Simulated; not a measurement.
Results of a calculation; reference values are marked as such.
Species: Hs0.75+. Configuration: [Rn] 5f14 7s2 6d(up 3.75, down 1.5) (fractional occupations, a model configuration).

Level of theory: scalar-relativistic Kohn-Sham, PBE, spin-polarised, spherical densities, point nucleus (a radial shooting solver on a logarithmic mesh with Libxc functionals).

Energy parts (Ry):
part                        energy
total                  -85249.5245
kinetic                110947.4613
electron-nucleus      -225549.2333
Hartree                 30627.3065
exchange-correlation    -1275.0590

Orbitals (lengths in bohr, moments of r in powers of bohr):
\begin{tabular}{lrrr}
orbital & occ. & eigenvalue (Ry) & <r^4> \\ \hline
1s up & 1 & -12874.68 & 7.694e-08 \\
1s down & 1 & -12874.68 & 7.694e-08 \\
2s up & 1 & -2575.190 & 9.620e-06 \\
2s down & 1 & -2575.185 & 9.620e-06 \\
2p up & 3 & -1971.951 & 0.00001108 \\
2p down & 3 & -1971.947 & 0.00001108 \\
3s up & 1 & -682.7378 & 0.0003417 \\
3s down & 1 & -682.7363 & 0.0003417 \\
3p up & 3 & -521.1919 & 0.0004875 \\
3p down & 3 & -521.1904 & 0.0004875 \\
3d up & 5 & -417.8373 & 0.0003892 \\
3d down & 5 & -417.8344 & 0.0003892 \\
4s up & 1 & -190.9208 & 0.006448 \\
4s down & 1 & -190.9172 & 0.006448 \\
4p up & 3 & -138.6959 & 0.01019 \\
4p down & 3 & -138.6927 & 0.01019 \\
4d up & 5 & -99.32312 & 0.01241 \\
4d down & 5 & -99.31934 & 0.01241 \\
4f up & 7 & -61.64560 & 0.01163 \\
4f down & 7 & -61.64200 & 0.01163 \\
5s up & 1 & -47.74095 & 0.09679 \\
5s down & 1 & -47.73222 & 0.09680 \\
5p up & 3 & -30.61866 & 0.1749 \\
5p down & 3 & -30.61122 & 0.1748 \\
5d up & 5 & -16.56979 & 0.3122 \\
5d down & 5 & -16.56263 & 0.3116 \\
5f up & 7 & -3.69404 & 1.021 \\
5f down & 7 & -3.67618 & 0.9990 \\
6s up & 1 & -8.31148 & 1.921 \\
6s down & 1 & -8.27407 & 1.897 \\
6p up & 3 & -4.02294 & 5.199 \\
6p down & 3 & -3.94912 & 5.122 \\
6d up & 3.75 & -0.90263 & 36.31 \\
6d down & 1.5 & -0.80810 & 40.23 \\
7s up & 1 & -1.03879 & 88.53 \\
7s down & 1 & -0.96317 & 97.52 \\
\end{tabular}

The highest occupied level is 6d down at -10.995 eV. The density falls to 0.001 e/bohr^3 at r = 4.37 bohr. Summed over all electrons, <r^2> = 74.07 bohr^2, which gives a Langevin (diamagnetic) susceptibility term of -58.7 x 10^-6 cm^3/mol.

The calculation behind this needed 0.4 s on one thread (processor not recorded).
